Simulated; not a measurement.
Program: an electronic-structure code. Geometries: PBE0-D4/def2-TZVP. ΔE: electronic, gas phase. CBS: MP2 limit from def2 TZ/QZ plus the TZ coupled-cluster correction, frozen cores. This one scheme is used for every species. DFT in def2-TZVPP. B3LYP here is the variant with VWN-RPA as its local correlation; programs differ in this. One conformer a species, not always the lowest.

Consider the ligand exchange at a B–O bond: `CB(O)[SiH2]O` + HCl → `CB(Cl)[SiH2]O` + H₂O.

```csv
level,ΔE (kcal/mol),difference from CCSD(T)/CBS
PBE-D4,11.6,0.5
r2SCAN-D4,11.9,0.8
PBE0-D4,11.4,0.3
B3LYP-D4,12.5,1.4
ωB97X-V,12.4,1.3
ωB97M-V,12.6,1.5
B2PLYP,12.7,1.6
PBE,12.1,1.0
r2SCAN,12.0,0.9
PBE0,11.8,0.7
B3LYP,13.3,2.2
HF/def2-TZVPP,12.3,1.2
MP2/def2-TZVPP,11.2,0.1
SCS-MP2/def2-TZVPP,11.9,0.8
CCSD/def2-TZVPP,12.5,1.4
CCSD(T)/def2-TZVPP,12.3,1.2
HF/def2-QZVPP,12.3,1.2
MP2/def2-QZVPP,10.5,-0.6
SCS-MP2/def2-QZVPP,11.2,0.1
HF/CBS(def2),12.3,1.2
MP2/CBS(def2),10.0,-1.1
CCSD/CBS(def2),11.3,0.2
CCSD(T)/CBS,11.1,0
```

Largest T1 diagnostic among the species: 0.013.

The D4 term adds −0.7 kcal/mol with B3LYP and −0.4 kcal/mol with PBE0; it sums over pairs of atoms, weighted by their polarisabilities, and B3LYP, whose exchange is more repulsive, gets the larger term.

CCSD(T)/CBS has its own doubt, a few kJ/mol and more with outer-core shells, so smaller differences from it don't rank the levels.

Wall times of runs on species here (2 to 12 atoms): B97M-V/def2-TZVPP single point (3 runs), 0.55 to 10 s each; CCSD(T)/def2-TZVPP single point (4 runs), 0.25 s to 3.4 min each. They ran on 2 to 4 threads of Arm Neoverse V1 or Arm Neoverse V2 (where recorded). Some hosts were shared, so the times are rough. The program was a development build.
